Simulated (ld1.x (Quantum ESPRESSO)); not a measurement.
**An all-electron radial function and its pseudo partner (berkelium (Bk))**

Columns: radius, all-electron u(r) and pseudo u(r) of the 6p shell (level -50.55 eV) of berkelium in the configuration [Xe] 4f14 5d10 5f8 6s2 6p6 6d0 7s0 7p0; PBE, scalar-relativistic, TM scheme, ld1.x (Quantum ESPRESSO) 7.5.

```csv
r (bohr),all-electron,pseudo
0.182,0.1506,0.0345
0.365,-0.0279,0.1332
0.548,-0.4953,0.2802
0.730,-0.2000,0.4506
0.912,0.3067,0.6178
1.095,0.6899,0.7564
1.277,0.8854,0.8449
1.460,0.9355,0.8752
1.642,0.8934,0.8494
1.825,0.8022,0.7795
2.007,0.6921,0.6835
2.190,0.5797,0.5776
2.372,0.4760,0.4757
2.555,0.3842,0.3842
2.738,0.3064,0.3064
2.920,0.2422,0.2422
3.102,0.1899,0.1899
3.285,0.1475,0.1475
3.468,0.1139,0.1139
3.650,0.0875,0.0875
3.832,0.0669,0.0669
4.015,0.0508,0.0508
4.198,0.0384,0.0384
4.380,0.0289,0.0289
4.562,0.0218,0.0218
4.745,0.0163,0.0163
```

Problem. How many radial nodes do the two functions have?

Solution. The all-electron 6p function has n − l − 1 = 4 (the table is too coarse to show those close to the nucleus); the pseudo-wave has 0, since the states of the same l below it are removed with the core.

Problem. At about which radius was the pseudo-wave matched?

Solution. 2.75 bohr. The columns agree to 0.0005 from 2.37 bohr on; several derivatives are matched, so the curves merge somewhat inside the radius.

Problem. Is the pseudo-wave norm-conserving?

Solution. Yes: the TM scheme keeps the norm inside the radius equal to the all-electron one, which fixes the energy derivative of the logarithmic derivative at the level.

Timing: the run behind this took 2.6 s of wall time on one thread (processor not recorded).
